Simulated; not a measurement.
Results at the PBE0-D4/def2-TZVP geometry: HOMO energy (ωB97M-V/def2-TZVPP) -9.18 eV; size of the dipole moment (ωB97M-V/def2-TZVPP) 1.71 D; HOMO–LUMO gap (PBE0/def2-TZVPP) 5.19 eV.

Each molecule was computed in one conformer, which needn't be the lowest.

(1) Which molecule gave them?
A. `BC[SiH2]N=C=C`
B. `C[SiH]([SiH3])[SbH2]`
C. `BC1(C)[SiH2]C1=N`
D. `C=C[SiH](C)S`

## Answers

(1) C. The others give `C=C[SiH](C)S`: -9.40, 1.54, 6.58; `C[SiH]([SiH3])[SbH2]`: -8.78, 1.13, 6.26; `BC[SiH2]N=C=C`: -8.70, 1.56, 5.22.

Wall times of runs on species here: PBE0-D4/def2-TZVP vibrational analysis (2 runs), 5.2 to 6.3 min each. They ran on 4 threads of Arm Neoverse N1 (where recorded). Some shared hosts; development build.
